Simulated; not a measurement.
Values are calculated unless marked as measured or tabulated.
Question: Species: the thorium ion Th85+. Configuration: [He] 2s2 2p1 (the NIST ground configuration). Level of theory: scalar-relativistic Kohn-Sham, PBEsol, spin-unpolarised, spherical densities, point nucleus (a radial shooting solver on a logarithmic mesh with Libxc functionals). Some entries of the table are withheld. Estimate them.

| orbital | occ. | eigenvalue (eV) | <r> (bohr) | r(max) (bohr) |
|---|---|---|---|---|
| 1s | 2 | -121252.2 | 0.01404 | 0.008428 |
| 2s | 2 | (1) | (2) | (3) |
| 2p | 1 | (4) | 0.05253 | (5) |

Answer: 
(1) 2s eigenvalue (eV): -30208.78
(2) 2s <r> (bohr): 0.05733
(3) 2s r(max) (bohr): 0.04891
(4) 2p eigenvalue (eV): -27012.49
(5) 2p r(max) (bohr): 0.04116

Cost: the calculation behind this needed 0.04 s of wall time on one thread (processor not recorded).
